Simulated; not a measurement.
## Lu(HCS2)3 in a box, plane waves

DFT PBE, spin-orbit coupling, plane waves, PAW, molecule in a box. The geometry was relaxed with Gaussian bases (PBE0; Lu lcecp-1-SVP with ECP60, S def2-SVP, C def2-SVP, H def2-SVP).

```yaml
crystal:
  lattice:
    - [15.18, 0.0, 0.0]
    - [0.0, 16.13, 0.0]
    - [0.0, 0.0, 11.7]
  atoms:
    - { symbol: Lu, position: [0.43205468, 0.50003348, 0.50007094] }
    - { symbol: S, position: [0.5817444, 0.45801302, 0.6155265] }
    - { symbol: S, position: [0.58174506, 0.54205146, 0.38461538] }
    - { symbol: C, position: [0.63066535, 0.50003224, 0.50007094] }
    - { symbol: H, position: [0.70327602, 0.50003162, 0.50007094] }
    - { symbol: S, position: [0.39587813, 0.6430434, 0.6155265] }
    - { symbol: S, position: [0.31854282, 0.60102418, 0.38461538] }
    - { symbol: C, position: [0.33275033, 0.66190515, 0.50007094] }
    - { symbol: H, position: [0.29644532, 0.72108493, 0.50007094] }
    - { symbol: S, position: [0.3185415, 0.3990434, 0.6155265] }
    - { symbol: S, position: [0.39587615, 0.35702294, 0.38461624] }
    - { symbol: C, position: [0.33274835, 0.33816181, 0.50007094] }
    - { symbol: H, position: [0.29644269, 0.27898326, 0.50007179] }
basis:
  ecutwfc: 420
  ecutrho_ratio: 4
kpoints:
  mp_grid: { grid: [1, 1, 1] }
hamiltonian:
  xc: pbe
scf:
  occupations: { method: gaussian, width: 0.01 }
output:
  forces: true
  eigenvalues: true
  populations: true
  hubbard: { sites: [{ species: Lu, l: f }] }
  write_density: true
  write_potential: true
  elf: true
  volumetric_format: npy
magnetization:
  noncollinear: true
  spin_orbit: true
```

Command:
```sh
dft run input.yaml --threads 4 --pin off --max-ram 8192MiB --backend cpu --events-out ev --progress --plain --runs-dir out
```
It took 73 s on 4 threads of Arm Neoverse N1, on a shared host, peak memory 4.6 GiB.

Q: How does the SCF go?

A: 
```
SCF iter   1: F=—  HF=-20968.337809 eV  |F-HF|=—  |Δ(HF+E_count)|=         —  Δρ=1.91e-2
preconditioner: auto → Resta (q_TF=auto, 1.490 Å⁻¹)  ε∞=1.4  [insulator: Δε(μ)=2.467 eV  Ē_g=9.201 eV  σ=0.010 eV  W_gap=1.00  n_s
spin=Noncollinear: Resta preconditioning applied to the charge; magnetization (m_x, m_y, m_z) channels mix plain (no charge-respon
SCF iter   2: F=—  HF=-20965.373413 eV  |F-HF|=—  |Δ(HF+E_count)|=    2.96e0  Δρ=1.11e-2
SCF iter   3: F=—  HF=-20964.761911 eV  |F-HF|=—  |Δ(HF+E_count)|=   6.12e-1  Δρ=5.64e-3
...
SCF iter   7: F=—  HF=-20964.632006 eV  |F-HF|=—  |Δ(HF+E_count)|=   1.19e-5  Δρ=3.47e-5
SCF iter   8: F=—  HF=-20964.632192 eV  |F-HF|=—  |Δ(HF+E_count)|=   1.85e-4  Δρ=1.44e-5
SCF iter   9: F=—  HF=-20964.632193 eV  |F-HF|=—  |Δ(HF+E_count)|=   7.38e-7  Δρ=3.91e-6
SCF iter  10: F=—  HF=-20964.632193 eV  |F-HF|=—  |Δ(HF+E_count)|=   3.71e-7  Δρ=1.70e-6
SCF iter  11: F=-20964.632193 eV  HF=-20964.632193 eV  |F-HF|=5.21e-9  |Δ(HF+E_count)|=   1.18e-8  Δρ=6.22e-7
```

Q: Which levels lie next to the highest filled one (eV, counted from it)?

A: Filled: -0.21, -0.21, -0.17, -0.17, -0.14, -0.14, -0.03, -0.03, 0.00, 0.00. Empty: 2.70, 2.70, 2.71, 2.71, 3.02, 3.02, 4.40, 4.40.

Q: How is the f shell of Lu1 filled?

A: Natural occupations, full = 1; spinor: 1.00, 1.00, 1.00, 1.00, 1.00, 1.00, 1.00, 1.00, 1.00, 1.00, 1.00, 1.00, 1.00, 1.00; in all 14.00 e. Spin moment (0.00, 0.00, 0.00) μB, orbital moment (0.00, 0.00, 0.00) μB.

Q: What forces are left at this geometry, relaxed with Gaussian bases (eV/Å)?

A: 
```
Lu   0.01  0.00  0.00
S   -0.18 -0.06  0.09
S   -0.18  0.06 -0.09
C    0.25  0.00  0.00
H   -0.12  0.00  0.00
S    0.14 -0.13  0.09
S    0.04 -0.19 -0.09
C   -0.13  0.22  0.00
H    0.06 -0.10  0.00
S    0.04  0.19  0.09
S    0.14  0.13 -0.09
C   -0.13 -0.22  0.00
H    0.06  0.10  0.00
```

The forces come from the other functional as well as from the basis.

An lcecp potential fixes the number of 4f electrons, so in runs with it no electron can move into or out of that shell.
